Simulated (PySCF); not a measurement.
A geometry optimisation on `COC1[S][In]([CH3])([CH3])<-[S]=1` (InMe2(S2COMe)).

Computed with PBE0-D3(BJ)/def2-SVP geometry optimisation, gas phase, def2 core potentials past Kr (PySCF 2.14.0). Start geometry: GFN2-xTB. A driver script takes a list of jobs; this job's settings line and coordinates (Å) are shown.

Input:
```
{"job": {"xc": "PBE0", "basis": "def2-SVP", "d3": "d3bj", "grid": 1, "maxiter": 30, "shake": 0.03, "kind": "geom"}, "charge": 0, "multiplicity": 1}
In     1.445150    -0.132410     0.461060
C      1.835160    -0.112190     2.618900
H      2.617080     0.582310     2.768690
H      2.266730    -1.099710     2.874510
H      0.990060     0.172440     3.201240
C      2.574310    -0.490610    -1.374540
H      2.033140    -0.373130    -2.275680
H      2.979440    -1.517260    -1.317210
H      3.437530     0.179410    -1.316210
S     -0.219310     1.920940    -0.097970
C     -1.366810     0.681440    -0.326080
O     -2.491980     1.102930    -0.774630
C     -3.622750     0.188670    -1.067710
S     -1.087910    -0.936690    -0.018350
H     -4.399240     0.700570    -1.404700
H     -3.221420    -0.530120    -1.765000
H     -3.797720    -0.337190    -0.126070
```

Q: What does the run print?

A: 
```
step   0  E = -1218.64182878  max force = 0.113249
step   1  E = -1218.66268085  max force = 0.012816
step   2  E = -1218.66315496  max force = 0.011510
step   3  E = -1218.66476392  max force = 0.002764
step   4  E = -1218.66496597  max force = 0.001995
step   5  E = -1218.66502433  max force = 0.000978
step   6  E = -1218.66505832  max force = 0.000884
step   7  E = -1218.66507150  max force = 0.000741
step   8  E = -1218.66507484  max force = 0.000492
step   9  E = -1218.66507377  max force = 0.000379
optimisation converged
```

Energies in Eh; «max force» is the largest Cartesian gradient component in Eh/bohr.

Q: How much energy does the optimisation release, in kcal/mol?

A: E(step 0) − E(last step) = 0.023245 Eh, which is 14.6 kcal/mol.

Q: Give the first gradient maximum in eV/Å.

A: With 1 Eh/bohr = 51.422 eV/Å, 5.824 eV/Å.

Summary of the converged run: final energy -1218.66507 Eh after 9 steps; dipole 1.59 D.

Q: How long does this job take on one thread of an Arm Neoverse V1, no GPU, shared host with 32 logical CPUs at a one-minute load of 19? And the peak memory of the process?

A: About 3.8 min, with 0.75 GiB resident at the peak, the Python interpreter and its libraries included.
Labels such as C1 count atoms from 1, the log's own numbers from 0.
